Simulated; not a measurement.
A structure relaxed at PBE0-D4/def2-TZVP, charge 0, multiplicity 1:

```xyz
10

S    -1.154   -0.777    2.348
C    -1.227   -0.220    0.833
C    -0.400   -0.661   -0.294
Ge    1.124    0.602   -0.491
H    -1.923    0.592    0.601
H     0.028   -1.649   -0.127
H    -0.946   -0.626   -1.241
H     2.008    0.489    0.756
H     0.580    2.032   -0.630
H     1.909    0.218   -1.756
```

Give its formula and SMILES.

C2H6GeS, `S=C[CH2][GeH3]`.

Summarise the bond lengths by kind.

1 × C–S 1.616 Å; 1 × C–C 1.466 Å; 3 × C–H 1.090 to 1.094 Å; 1 × C–Ge 1.989 Å; 3 × Ge–H 1.533 to 1.537 Å.

Program: an electronic-structure code.

Wall time of a run on this molecule: PBE0-D4/def2-TZVP vibrational analysis, 2 min. It ran on 4 threads (processor not recorded). Development build of the program.
